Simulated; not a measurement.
Results of a calculation; reference values are marked as such.
Species: the gadolinium ion Gd14+. Configuration: [Kr] 4d10 4f(5/2: 2, 7/2: 0) 5s2 (the NIST ground configuration).

Level of theory: Dirac Kohn-Sham, relativistic LDA (MacDonald-Vosko exchange, VWN5 correlation), spin-unpolarised, spherical densities, finite nucleus; Fermi nuclear charge, rms radius 5.1569 fm (a radial shooting solver on a logarithmic mesh with Libxc functionals).

Energy parts (eV):
part                      energy
total                 -304555.97
kinetic                331123.89
electron-nucleus      -732938.48
Hartree                103020.85
exchange-correlation    -5762.24

Orbitals (lengths in bohr, moments of r in powers of bohr; <r^-3> diverges for s and p1/2; r(max) is where P^2 peaks):
orbital	occ.	eigenvalue (eV)	r(max)	<r^-3>	<r>
1s1/2	2	-50016.53	0.01398	-	0.02200
2s1/2	2	-8514.581	0.07948	-	0.09309
2p1/2	2	-8109.289	0.05998	-	0.07769
2p3/2	4	-7421.409	0.06579	9825	0.08450
3s1/2	2	-2122.602	0.2252	-	0.2447
3p1/2	2	-1945.236	0.2122	-	0.2341
3p3/2	4	-1803.914	0.2245	2086	0.2471
3d3/2	4	-1494.787	0.1782	351.1	0.2189
3d5/2	6	-1463.864	0.1816	312.3	0.2230
4s1/2	2	-652.7467	0.5126	-	0.5435
4p1/2	2	-582.6174	0.5153	-	0.5517
4p3/2	4	-548.9625	0.5401	499.9	0.5780
4d3/2	4	-431.8302	0.5419	74.65	0.5974
4d5/2	6	-425.3829	0.5496	65.80	0.6057
4f5/2	2	-283.1991	0.5118	12.44	0.6405
4f7/2	0	-282.0094	0.5150	12.12	0.6441
5s1/2	2	-280.3228	1.066	-	1.097

The highest occupied level is 5s1/2 at -280.32 eV. The configuration is held as typed, so some empty levels lie below it. The density falls to 0.001 e/bohr^3 at r = 2.11 bohr.

The calculation behind this took 0.11 s (wall time) on one thread (processor not recorded).
